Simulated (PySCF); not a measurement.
Po (polonium, neutral) across methods

[Xe] 4f14 5d10 6s1 6p4 7s1, high-spin 5P determinant (an excited configuration). Calculation: PySCF 2.14, in aug-cc-pwCVTZ-DK3; scalar relativity by spin-free X2C-1e.

```json
{"method": "r2SCAN", "E (hartree)": "-22195.02", "mean ε 6p α (eV)": "-10.158", "mean ε 6p β (eV)": "-7.831", "mean ε 7s α (eV)": "-2.043", "Σ⟨r²⟩ (bohr²)": "98.63", "⟨S²⟩": "6.010"}
{"method": "UHF", "E (hartree)": "-22188.69767", "mean ε 6p α (eV)": "-13.929", "mean ε 6p β (eV)": "-9.407", "mean ε 7s α (eV)": "-3.274", "Σ⟨r²⟩ (bohr²)": "100.2", "⟨S²⟩": "6.017"}
{"method": "PBE", "E (hartree)": "-22195.15", "mean ε 6p α (eV)": "-9.554", "mean ε 6p β (eV)": "-7.695", "mean ε 7s α (eV)": "-2.007", "Σ⟨r²⟩ (bohr²)": "97.74", "⟨S²⟩": "6.004"}
{"method": "PBE0", "E (hartree)": "-22194.81", "mean ε 6p α (eV)": "-10.821", "mean ε 6p β (eV)": "-8.431", "mean ε 7s α (eV)": "-2.422", "Σ⟨r²⟩ (bohr²)": "98.03", "⟨S²⟩": "6.005"}
{"method": "LDA", "E (hartree)": "-22181.79", "mean ε 6p α (eV)": "-9.670", "mean ε 6p β (eV)": "-7.914", "mean ε 7s α (eV)": "-2.145", "Σ⟨r²⟩ (bohr²)": "97.32", "⟨S²⟩": "6.002"}
```

Spin-orbit coupling is strong in this species (close to jj coupling), so the high-spin LS determinant is a model state, not a physical level. The outer electron is Rydberg-like, and this basis confines it to a smaller radius and binds it less than a complete one would.
